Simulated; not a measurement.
Reactions of CH7Cl2NSi2 (`C[SiH](Cl)N[SiH2]Cl`).

Gas-phase electronic energies from the program, PBE0-D4/def2-TZVP geometries. CCSD(T)/CBS adds triple-zeta CCSD(T) − MP2 to the extrapolated MP2 energy (def2 sets, frozen cores). This one scheme is used for every species. Functionals use def2-TZVPP. def2 core potentials past Kr. For Br, Ge, Sb outer-core shells are correlated without core-valence functions, which leaves a few kJ/mol of doubt a bond. Scalar relativity is left out up to krypton. Each species was taken in one conformer, which may not be the lowest. Close contacts that the SMILES don't draw, and that count in the energies: Al···Cl 2.52 Å in `C[SiH](Cl)[SiH2][AlH2]`.

```csv
reaction,CCSD(T)/CBS(def2) (kJ/mol)
`C[SiH](Cl)N[SiH2]Cl` + `[AlH2][SiH2][SiH3]` → `C[SiH](Cl)[SiH2][AlH2]` + `[SiH3]N[SiH2]Cl`,-2
`C[SiH](Cl)N[SiH2]Cl` + `N[SiH2][SbH2]` → `C[SiH](Cl)[SbH2]` + `N[SiH2]N[SiH2]Cl`,?
`C[SiH](Cl)N[SiH2]Cl` + `NC[SiH](O)O` → `C[SiH](Cl)CN` + `O[SiH](O)N[SiH2]Cl`,-10
`C[SiH](Cl)N[SiH2]Cl` + `C=O` → `O=C[SiH2]Cl` + `C[SiH](N)Cl`,90
`C[SiH](Cl)N[SiH2]Cl` + `[GeH3][Br]` → `C[SiH](Cl)Br` + `Cl[SiH2][NH][GeH3]`,39
`C[SiH](Cl)N[SiH2]Cl` + `C=C[SiH](C)O[SiH3]` → `C=C[SiH](Cl)N[SiH2]Cl` + `C[SiH](C)O[SiH3]`,3
`C[SiH](Cl)N[SiH2]Cl` + `B[CH2][AlH][CH3]` → `BC[SiH](C)Cl` + `[CH3][AlH][NH][SiH2]Cl`,?
`C[SiH](Cl)N[SiH2]Cl` + `COC=S` → `C[SiH](Cl)OC=S` + `CN[SiH2]Cl`,-28
`C[SiH](Cl)N[SiH2]Cl` + `CO[SiH2]N` → `CO[SiH2]N[SiH2]Cl` + `C[SiH](N)Cl`,-3
`C[SiH](Cl)N[SiH2]Cl` + `BN[SiH3]` → `[SiH3]N[SiH2]Cl` + `BN[SiH](C)Cl`,?
```

Fill in the missing values. (Best estimate.)

The program gave: `C[SiH](Cl)N[SiH2]Cl` + `N[SiH2][SbH2]` → `C[SiH](Cl)[SbH2]` + `N[SiH2]N[SiH2]Cl`: -7.3 kJ/mol; `C[SiH](Cl)N[SiH2]Cl` + `B[CH2][AlH][CH3]` → `BC[SiH](C)Cl` + `[CH3][AlH][NH][SiH2]Cl`: -20.1 kJ/mol; `C[SiH](Cl)N[SiH2]Cl` + `BN[SiH3]` → `[SiH3]N[SiH2]Cl` + `BN[SiH](C)Cl`: +2.5 kJ/mol.

Largest T1 diagnostic: 0.017, for `COC=S`.

Wall times of runs on species here (4 to 16 atoms): PBE0-D4/def2-TZVPP single point (29 runs), 0.35 to 8 s each on 2 to 4 threads, plus one NVIDIA H100 GPU for 6 of the runs; PBE0-D4/def2-TZVP vibrational analysis (15 runs), 4 s to 7.6 min each on 2 to 4 threads, plus one NVIDIA H100 GPU for 2 of the runs. They ran on various AMD EPYC, Arm Neoverse and Intel Xeon processors (where recorded). Some hosts and some GPUs were shared, so the times are rough. The program was a development build.
